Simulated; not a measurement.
These are the eigenvalues of the occupied orbitals of an atom or ion with whole-number occupations (eV). All-electron calculation, scalar-relativistic Kohn-Sham, exchange-only LDA, spin-polarised, spherical densities, point nucleus. Program: a radial shooting solver on a logarithmic mesh with Libxc functionals.

1s down: -128896.9
1s up: -128896.9
2s up: -24509.42
2s down: -24509.39
2p up: -20026.19
2p down: -20026.16
3s up: -6279.952
3s down: -6279.285
3p up: -5049.435
3p down: -5048.739
3d up: -4056.424
3d down: -4055.862
4s up: -1646.768
4s down: -1646.266
4p up: -1245.875
4p down: -1245.408
4d up: -868.6442
4d down: -868.1276
4f up: -477.3594
4f down: -476.6381
5s up: -382.2885
5s down: -379.9369
5p up: -255.6769
5p down: -252.6971
5d up: -129.8166
5d down: -126.2726
6s up: -66.7552
6s down: -63.2066
6p up: -37.0590
6p down: -34.3411
5f up: -16.9237
5f down: -13.4040

Which element is it, and in what charge state? The configuration may be excited. Open shells, if any, are filled with parallel spins first.

Answer. Z = 96, curium, charge +2: Cm2+ in [Rn] 5f8. The list shows which subshells hold electrons but not how many an open one holds; the 1s level, -4736.9 hartree, gives Z - s = 97.3 by -(Z - s)^2/2, which with screening and relativity narrows Z to a few neighbours, and the depths of the outer levels then fix element, charge and occupations together.

Time and hardware: the calculation behind this took 0.51 s (wall time) on one thread (processor not recorded).
